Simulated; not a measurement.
# Abstraction of Cl: C2H5Cl2Ga + C2HF2 → C2H5ClGa + C2HClF2

Gas-phase species: C2H5Cl2Ga `C[CH2][Ga]([Cl])[Cl]`, singlet; C2HF2 `F/[C]=C\F`, doublet; C2H5ClGa `C[CH2][Ga][Cl]`, doublet; C2HClF2 `F/C=C(\F)Cl`, singlet. A radical takes Cl: the energy is the difference in strength between the Ga–Cl bond broken and the C–Cl bond made.

Shapes, held fixed at every level: PBE0-D4/def2-TZVP. Flexible molecules stand in one conformer, not always the lowest. Programs: an electronic-structure code. Electronic energies: no zero-point or thermal term.

```
               level                    kind  ΔE (kJ/mol) core time (sum over the molecules)
         HF/def2-SVP            Hartree–Fock        +94.5                                  –
    SPW92/def2-TZVPP                     LDA         -8.0                               19 s
   PBE-D4/def2-TZVPP                     GGA        +11.0                               39 s
r2SCAN-D4/def2-TZVPP                meta-GGA        +32.7                               83 s
  PBE0-D4/def2-TZVPP           global hybrid        +23.6                               55 s
  wB97M-V/def2-TZVPP  range-separated hybrid        +20.8                              3 min
   B2PLYP/def2-TZVPP           double hybrid        +28.0                               79 s
```

B2PLYP/def2-TZVPP gives ΔE = +28.0 kJ/mol; the levels span -8.0 to +94.5. They disagree on the sign: 6 of 7 are positive. The median of the levels is +23.6. No measured value is set beside it here. Spin contamination: C2HF2 (⟨S²⟩ up to 0.94). Open shells run unrestricted. Relativity is left out for Ga. Outer-core shells of Ga are correlated, in sets that cover them unevenly. Core time is wall time times threads, on shared x86 and Arm servers, and rough.

Cost: 31 timed runs behind this (inputs of 5 to 10 atoms) took 0.45 s to 3.9 min of wall time each (median 4.4 s), on 2 to 4 threads of Arm Neoverse V1 (where recorded). Of these: PBE-D4/def2-TZVPP single point (4 runs), 0.85 to 4.4 s each; PBE0-D4/def2-TZVPP single point (4 runs), 1 to 6.5 s each; wB97M-V/def2-TZVPP single point (4 runs), 3 to 22 s each; PBE0-D4/def2-TZVP vibrational analysis (3 runs), 32 s to 3.9 min each. Each time covers all that its run computed. Some hosts were shared, and the program was a development build.
